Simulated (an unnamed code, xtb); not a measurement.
Breaking the B1–H2 bond in BH3O (SMILES BO) (multiplicity 1 held, fragments rigid). Energies count from the point at 1.192 Å.
Geometry at that point (charge 0, multiplicity 1):
```xyz
5

B     -0.44836    -0.55342     0.06101
H     -0.33819    -1.33753     0.95180
H     -1.30243    -0.64193    -0.77342
O      0.44517     0.45958     0.02793
H      0.32104     1.06992    -0.70687
```

Restricted levels (R-, RO-) in cc, def2 and unpolarised 6-31G sets keep to the state of the molecule at rest. Unrestricted levels (U-) break spin symmetry where that is lower. Active spaces are followed from a long bond inwards. Curves can end on different states.

Cores are frozen in the correlated methods.

Run with the unnamed code (Gaussian orbitals); xtb for the GFN methods. Values without a source in brackets are computed. The GFN methods have no spin term and hold the electronic entropy of 300 K.

| level | energy at R = 3.814 Å (eV) |
|---|---|
| GFN2-xTB | 5.378 |
| R-HF/cc-pVDZ | 7.599 |
| R-MP2/cc-pVDZ | [?] |
| U-MP2/cc-pVDZ | 4.544 |
| U-SCS-MP2/cc-pVDZ | 4.648 |
| U-CCSD/cc-pVDZ | 4.663 |
| R-CCSDT/cc-pVDZ | 4.662 |
| R-CCSDT(Q)/cc-pVDZ | 4.633 |
| FIC-MRCISD+Q on CASSCF(2,2)/cc-pVDZ | 4.645 |

Question: Fill in the missing entries.

Answer: 
- R-MP2/cc-pVDZ, energy at R = 3.814 Å (eV): 6.215

Doubts at one or more of the structures used: a restricted determinant that unrestricted orbitals would lower (R-HF/cc-pVDZ, R-MP2/cc-pVDZ, R-CCSDT/cc-pVDZ, R-CCSDT(Q)/cc-pVDZ); a spin-contaminated determinant (U-MP2/cc-pVDZ, U-SCS-MP2/cc-pVDZ, U-CCSD/cc-pVDZ); other coupled-cluster roots lie near (R-CCSDT/cc-pVDZ, R-CCSDT(Q)/cc-pVDZ); T1 above 0.05 (R-CCSDT/cc-pVDZ, R-CCSDT(Q)/cc-pVDZ).

The unnamed code is an electronic-structure program.
